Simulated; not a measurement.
One start relaxed at several levels (unnamed code in def2-TZVP; PBE unrestricted, r2SCAN unrestricted, B3LYP (VWN5) unrestricted, PBE0 unrestricted): Al(Me)2F, multiplicity 1.

```xyz
10

Al    -0.4194     0.3063    -0.3712
C      1.4435     0.0877    -1.0927
H      1.7962    -0.9511    -0.9339
H      2.1395     0.7542    -0.6880
H      1.4381     0.2417    -2.1738
C     -1.1140    -0.2440     1.4206
H     -1.6943    -1.2391     1.3111
H     -1.7750     0.4409     1.7949
H     -0.3264    -0.5010     2.0967
F     -1.4882     1.1044    -1.3637
```
Charge 0, spin multiplicity 1.

Bonds are judged by distance (1.2 times the sum of covalent radii, 1.32 for bridging hydrogen, 1.5 where pieces are held stiffly; atoms across a flat four-ring of two O, N, S or halogen bridges, and doubly bridged s-block atoms, are not joined).

| level | first stationary point | lowering from it (kcal/mol) | final structure | point group | Al–C bonds (Å) | Al–F bonds (Å) | C–H bonds (Å) | lowest mode (cm⁻¹) | rough cost (core-s, shared machine) |
|---|---|---|---|---|---|---|---|---|---|
| PBE | very flat minimum (lowest mode 8 cm⁻¹; its symmetry is not resolved) | 0.0 | same bonds, trigonal planar | C1 | 1.955 | 1.678 | 1.099 to 1.103 | 8 | 300 |
| r2SCAN | very flat minimum (lowest mode 8 cm⁻¹; its symmetry is not resolved) | 0.0 | same bonds, trigonal planar | C1 | 1.941 | 1.660 | 1.093 to 1.096 | 8 | 400 |
| B3LYP (VWN5) | very flat minimum (lowest mode 8 cm⁻¹; its symmetry is not resolved) | 0.0 | same bonds, trigonal planar | C1 | 1.950 | 1.665 | 1.092 to 1.096 | 8 | 500 |
| PBE0 | very flat minimum (lowest mode 17 cm⁻¹; its symmetry is not resolved) | 0.0 | same bonds, trigonal planar | C1 | ___ | ___ | 1.092 to 1.096 | 17 | 600 |

Question: Estimate the withheld PBE0 entries.

Answer: 
- PBE0, Al–C bonds (Å): 1.943
- PBE0, Al–F bonds (Å): 1.659

No other multiplicity that converged ends lower. At the end point <S²> = 0.00.
